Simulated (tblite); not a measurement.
CH₈FGe₂N.
Bonds: F1–C2, C2–Ge3, Ge3–N4, N4–Ge5. Hydrogens: H6, H7 on C2; H8, H9 on Ge3; H10 on N4; H11, H12, H13 on Ge5.

Computed with GFN2-xTB (tblite), gas phase: L-BFGS steps from a force-field or distance-geometry start until the largest atomic force falls under 0.01 eV/Å.

Step 21: E = -481.9849 eV
```
atom  x, y, z in Å  |  force x, y, z in eV/Å
F1      1.0181   -1.1544    1.5708    0.013  -0.015  -0.070
C2      1.5588   -0.9499    0.3173    0.023   0.006  -0.023
Ge3     1.1159    0.9031   -0.2385   -0.057  -0.008   0.024
N4     -0.6937    1.0086   -0.2897   -0.034  -0.009  -0.012
Ge5    -1.9780   -0.2657   -0.0915   -0.035   0.011   0.001
H6      2.6309   -1.1542    0.3881   -0.051   0.043   0.028
H7      1.1008   -1.6851   -0.3512    0.041  -0.006   0.020
H8      1.6031    1.9322    0.7425    0.076   0.028   0.053
H9      1.6977    1.2150   -1.6009    0.008  -0.044  -0.006
H10    -1.0541    1.9519   -0.2877   -0.012  -0.010  -0.029
H11    -1.3231   -1.6002   -0.0916   -0.007  -0.015   0.011
H12    -2.9236   -0.1642   -1.2530   -0.001   0.019  -0.040
H13    -2.7571   -0.0367    1.1675    0.035  -0.001   0.043
```

Step 22: E = -481.9861 eV
```
atom  x, y, z in Å  |  force x, y, z in eV/Å
F1      1.0171   -1.1581    1.5704    0.015   0.000  -0.095
C2      1.5567   -0.9479    0.3164    0.047  -0.032   0.005
Ge3     1.1153    0.9047   -0.2375   -0.072  -0.019   0.040
N4     -0.6940    1.0090   -0.2929   -0.051   0.013  -0.001
Ge5    -1.9774   -0.2673   -0.0893   -0.054   0.049  -0.038
H6      2.6308   -1.1461    0.3892   -0.077   0.032   0.019
H7      1.1024   -1.6860   -0.3526    0.057   0.017   0.030
H8      1.6091    1.9303    0.7443    0.065   0.028   0.047
H9      1.6965    1.2108   -1.5992    0.020  -0.033  -0.024
H10    -1.0561    1.9525   -0.2905   -0.003  -0.042  -0.029
H11    -1.3260   -1.6025   -0.0917    0.006  -0.025   0.014
H12    -2.9226   -0.1619   -1.2538    0.014   0.013  -0.010
H13    -2.7564   -0.0369    1.1695    0.036  -0.001   0.044
```

**Question.** Estimate the geometry and energy of step 23. (The exact step hangs on the optimiser's Hessian estimate; all steps are aligned on step 22, rigid shifts and turns removed.)

**Answer.** E = -481.9878 eV, largest force 0.124 eV/Å
```
atom  x, y, z in Å  |  force x, y, z in eV/Å
F1      1.0150   -1.1635    1.5675    0.008   0.010  -0.095
C2      1.5556   -0.9451    0.3147    0.059  -0.064   0.036
Ge3     1.1142    0.9065   -0.2348   -0.073  -0.016   0.048
N4     -0.6946    1.0076   -0.2955   -0.065   0.038   0.012
Ge5    -1.9786   -0.2689   -0.0865   -0.065   0.074  -0.076
H6      2.6311   -1.1344    0.3924   -0.079   0.013   0.006
H7      1.1078   -1.6868   -0.3554    0.069   0.035   0.026
H8      1.6190    1.9295    0.7469    0.039   0.014   0.028
H9      1.6948    1.2048   -1.5969    0.028  -0.017  -0.039
H10    -1.0587    1.9510   -0.2970    0.004  -0.065  -0.028
H11    -1.3330   -1.6064   -0.0914    0.016  -0.028   0.014
H12    -2.9215   -0.1564   -1.2552    0.025   0.005   0.026
H13    -2.7554   -0.0375    1.1736    0.032   0.000   0.041
```

The energy changes by -0.0017 eV. The first-order estimate −F·Δx gives -0.0023 eV and the mean of the old and new forces, exact on a quadratic surface, -0.0017 eV. The step makes an angle of 67° with the force vector and moves no atom by more than 0.012 Å.

What follows is the cost of the whole relaxation. On one thread of an Arm Neoverse N1 (shared host), this took 1.1 s of wall time.
